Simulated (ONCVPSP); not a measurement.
# What the settings do to the ONCV potential of Am

Base potential:

- Element: Am (Z = 95)
- Generator: ONCVPSP 4.0.1
- Type: optimised norm-conserving Vanderbilt (ONCV)
- Functional: LDA (Perdew-Zunger)
- Relativity: fully relativistic
- Frozen core: [Xe] 4f14 5d10 5f7
- Valence charge: 10
- Reference configuration: 6s2 6p6 7s2
- Partial waves: 6s+7s: rc 2.40 bohr, ncon 4, nbas 7, qcut 6.4 1/bohr, 2 projectors; 6p: rc 2.90 bohr, ncon 3, nbas 7, qcut 5.2 1/bohr, 1 projector; d scattering state at 0.27 Ha: rc 2.40 bohr, ncon 3, nbas 7, qcut 4.1 1/bohr, 2 projectors, debl 3.2 Ha
- Local potential: polynomial inside 1.95 bohr (lpopt 2, dvloc0 1 Ha)
- Core correction: none

Open shells are filled in proportion to 2j + 1.

In the d channel the program set the typed energies aside and used 0.050, 3.250 Ha (j = l + 1/2; the other j can differ).

Cutoffs, loose and tight: the cutoffs (Ha) at which the residual kinetic energy of the hardest occupied pseudo-wave falls to 1 and 0.1 mHa per electron. They do not see the model core or the augmentation charge, which bear on the density cutoff. Test errors are all-electron minus pseudo excitation energies from the reference, over the configurations 6s2 6p6 7s1; 6s2 6p6 7s0; 6s2 6p6 7s1.5; 6s2 6p6 6d1 7s0. A dash means not determined; rows that change the core or the reference have their own tests.

| change | outcome | cutoff, loose | cutoff, tight | bound ghosts | GHOST(+) flags above zero | largest test error (meV) |
| --- | --- | --- | --- | --- | --- | --- |
| base | generated, projector energies reset by the program | 12 Ha | 14 Ha | none | none | +40 |
| s: qcut 6; p: qcut 4.8; d: qcut 3.8 | generated, projector energies reset by the program | 11 Ha | 13 Ha | none | none | +39 |
| d: qcut 5 | generated, projector energies reset by the program | 12 Ha | 14 Ha | none | none | +40 |
| local potential polynomial inside 1.95 bohr (lpopt 2, dvloc0 2 Ha) | generated, projector energies reset by the program | 12 Ha | 14 Ha | none | none | +40 |
| s: nproj 3 | generated, projector energies reset by the program | 12 Ha | 14 Ha | none | s | +40 |
| functional PBE | generated, projector energies reset by the program | 12 Ha | 14 Ha | none | none | -61 |
| p: rc 3.36 | generated, projector energies reset by the program | 12 Ha | 14 Ha | none | none | +40 |

**Question.** What comes out with this change to the base: scalar-relativistic?

**Answer.** outcome: generated, projector energies reset by the program; cutoff, loose: 12 Ha; cutoff, tight: 14 Ha; bound ghosts: none; GHOST(+) flags above zero: none; largest test error (meV): -41.

**Question.** What comes out with this change to the base: core [Xe] 4f14 5d10, valence charge 17; reference 5f7 6s2 6p6 7s2; waves now 6s+7s: rc 2.45 bohr, ncon 4, nbas 8, qcut 6.2 1/bohr, 3 projectors, debl 3.8 Ha; 6p: rc 2.80 bohr, ncon 5, nbas 8, qcut 5.2 1/bohr, 3 projectors, debl 3.7 Ha; d scattering state at 0.14 Ha: rc 2.50 bohr, ncon 5, nbas 9, qcut 3.4 1/bohr, 3 projectors, debl 4 Ha; 5f: rc 1.65 bohr, ncon 5, nbas 9, qcut 9.2 1/bohr, 2 projectors, debl 2.6 Ha; local potential polynomial inside 1.40 bohr (lpopt 5, dvloc0 0 Ha)?

**Answer.** outcome: generated, projector energies reset by the program; cutoff, loose: 40 Ha; cutoff, tight: 100 Ha; bound ghosts: none; GHOST(+) flags above zero: s, p3/2, d5/2, p1/2, d3/2; largest test error (meV): +9.6 over the solved tests; 1 of 4 tests not solved or not reliable.

Run times: 9 timed runs behind this needed 8.5 to 20 s of wall time each (median 11 s), on one thread (processor not recorded).
